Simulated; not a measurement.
Results of a calculation; reference values are marked as such.
All-electron atom: Dy+ in [Xe] 4f10 6s1 (the NIST ground configuration).

Level of theory: Dirac Kohn-Sham, PBE, spin-unpolarised, spherical densities, point nucleus; open shells are shared between the two j in proportion to 2j + 1 (a radial shooting solver on a logarithmic mesh with Libxc functionals).

Energy parts (Ry):
part                       energy
total                 -24335.9993
kinetic                26699.8455
electron-nucleus      -59982.8635
Hartree                 9475.6349
exchange-correlation    -528.6162

Orbitals (lengths in bohr, moments of r in powers of bohr; r(max) is where P^2 peaks):
| orbital | occ. | eigenvalue (Ry) | <r> | <r^2> | r(max) |
|---|---|---|---|---|---|
| 1s1/2 | 2 | -3940.205 | 0.02111 | 0.0006093 | 0.01337 |
| 2s1/2 | 2 | -656.1666 | 0.08921 | 0.009459 | 0.07620 |
| 2p1/2 | 2 | -624.0151 | 0.07438 | 0.006846 | 0.05740 |
| 2p3/2 | 4 | -565.1966 | 0.08143 | 0.008073 | 0.06342 |
| 3s1/2 | 2 | -146.4170 | 0.2341 | 0.06275 | 0.2156 |
| 3p1/2 | 2 | -132.4059 | 0.2238 | 0.05827 | 0.2031 |
| 3p3/2 | 4 | -120.1905 | 0.2371 | 0.06522 | 0.2157 |
| 3d3/2 | 4 | -96.13651 | 0.2096 | 0.05170 | 0.1709 |
| 3d5/2 | 6 | -93.46937 | 0.2138 | 0.05364 | 0.1744 |
| 4s1/2 | 2 | -29.33717 | 0.5298 | 0.3172 | 0.4944 |
| 4p1/2 | 2 | -23.81221 | 0.5404 | 0.3326 | 0.4977 |
| 4p3/2 | 4 | -21.08300 | 0.5710 | 0.3711 | 0.5246 |
| 4d3/2 | 4 | -11.99304 | 0.6036 | 0.4232 | 0.5298 |
| 4d5/2 | 6 | -11.49895 | 0.6145 | 0.4386 | 0.5385 |
| 5s1/2 | 2 | -4.06618 | 1.302 | 1.910 | 1.159 |
| 5p1/2 | 2 | -2.58324 | 1.471 | 2.463 | 1.267 |
| 5p3/2 | 4 | -2.23863 | 1.577 | 2.834 | 1.351 |
| 4f5/2 | 4.28571 | -0.73652 | 0.8644 | 1.028 | 0.5364 |
| 4f7/2 | 5.71429 | -0.67196 | 0.8847 | 1.087 | 0.5417 |
| 6s1/2 | 1 | -0.64999 | 3.718 | 15.57 | 3.239 |
| 5d3/2 | 0 | -0.51620 | 2.750 | 9.169 | 1.977 |
| 5d5/2 | 0 | -0.49687 | 2.836 | 9.748 | 2.037 |
| 6p1/2 | 0 | -0.41884 | 4.650 | 24.38 | 4.029 |
| 6p3/2 | 0 | -0.39073 | 4.908 | 27.12 | 4.276 |

The highest occupied level is 6s1/2 at -8.844 eV. The density falls to 0.001 e/bohr^3 at r = 4.43 bohr. Summed over all electrons, <r^2> = 54.47 bohr^2, which gives a Langevin (diamagnetic) susceptibility term of -43.1 x 10^-6 cm^3/mol.

Run time: the calculation behind this needed 0.29 s of wall time on one thread (processor not recorded).
